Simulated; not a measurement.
Reactions of `OC[SiH](O)[SiH3]`.

Calculated with an electronic-structure code (gas phase, PBE0-D4/def2-TZVP geometries, no zero-point term in ΔE). CCSD(T)/CBS is the MP2 limit (def2-TZVPP, def2-QZVPP) plus CCSD(T) − MP2 in def2-TZVPP, frozen cores. This one scheme is used for every species. For Ga outer-core shells are correlated without core-valence functions, which leaves a few kJ/mol of doubt a bond. Scalar relativity is left out up to krypton. One conformer a species, not always the lowest. Close contacts that the SMILES don't draw, and that count in the energies: H···Si 1.64 Å in `OC[SiH]1C[SiH2]1`.

(1) Order these by ΔE at CCSD(T)/CBS, lowest first. (Best estimate.)
A. `OC[SiH](O)[SiH3]` + H₂S → `O[SiH]([SiH3])S` + CH₃OH
B. `OC[SiH](O)[SiH3]` + `[BH2][GaH2]` → `[SiH3][BH][GaH2]` + `OC[SiH2]O`
C. `OC[SiH](O)[SiH3]` + `FBO[SiH3]` → `O[SiH](F)[SiH3]` + `OCBO[SiH3]`
D. `OC[SiH](O)[SiH3]` + `C1[SiH2][SiH2]1` → `OC[SiH]1C[SiH2]1` + `O[SiH2][SiH3]`
E. `OC[SiH](O)[SiH3]` + propane → `O[SiH2][SiH3]` + `CCCCO`

Largest T1 diagnostic: 0.015, for `[SiH3][BH][GaH2]`.

## Answers

(1) A (-82.9 kJ/mol), C (-10.6 kJ/mol), B (-1.2 kJ/mol), E (+16.1 kJ/mol), D (+30.4 kJ/mol).

Wall times of runs on species here (3 to 15 atoms): PBE0-D4/def2-TZVPP single point (15 runs), 0.25 to 5.5 s each; PBE0-D4/def2-TZVP vibrational analysis (12 runs), 2.9 s to 5 min each. They ran on 2 to 4 threads of various AMD EPYC and Arm Neoverse processors (where recorded). Some hosts were shared, so the times are rough. The program was a development build.
